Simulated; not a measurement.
Results of a calculation; reference values are marked as such.
All-electron atom: V XIV in [He] 2s1 2p6 3s1 (not the ground configuration).

Code: a radial shooting solver on a logarithmic mesh with Libxc functionals. Model: scalar-relativistic Kohn-Sham, r2SCAN, spin-polarised, spherical densities, finite nucleus; open shells are filled with parallel spins first; meta-GGA in the generalised Kohn-Sham scheme; Fermi nuclear charge, rms radius 3.6002 fm.

Energy parts (hartree):
part                       energy
total                  -854.84518
kinetic                 863.59859
electron-nucleus      -1876.00725
Hartree                 191.09667
exchange-correlation    -33.53319

Orbitals (lengths in bohr, moments of r in powers of bohr; r(max) is where P^2 peaks; r(90%) holds 90 % of the orbital's charge):
\begin{tabular}{lrrrrrr}
orbital & occ. & eigenvalue (hartree) & <r> & r(max) & <r^4> & r(90%) \\ \hline
1s up & 1 & -213.8889 & 0.06634 & 0.04346 & 0.00009027 & 0.118 \\
1s down & 1 & -213.7127 & 0.06640 & 0.04349 & 0.00009040 & 0.119 \\
2s up & 1 & -36.77063 & 0.2991 & 0.2515 & 0.01904 & 0.462 \\
2s down & 0 & -36.41596 & 0.2997 & 0.2518 & 0.01911 & 0.463 \\
2p up & 3 & -33.24164 & 0.2643 & 0.2042 & 0.01447 & 0.431 \\
2p down & 3 & -32.93522 & 0.2641 & 0.2037 & 0.01441 & 0.431 \\
3s up & 1 & -13.40002 & 0.7686 & 0.7185 & 0.6529 & 1.11 \\
3s down & 0 & -12.86668 & 0.7763 & 0.7239 & 0.6871 & 1.13 \\
\end{tabular}

The highest occupied level is 3s up at -364.63 eV. The configuration is held as typed, so some empty levels lie below it. The electron density at the nucleus is 9546 e/bohr^3 (large components only). The spin density at the nucleus is 529.2 e/bohr^3 (1s 9.0, 2s 428.7, 3s 91.6). Summed over all electrons, <r^2> = 1.298 bohr^2, which gives a Langevin (diamagnetic) susceptibility term of -1.03 x 10^-6 cm^3/mol.

Timing: the calculation behind this took 0.07 s (wall time) on one thread (processor not recorded).
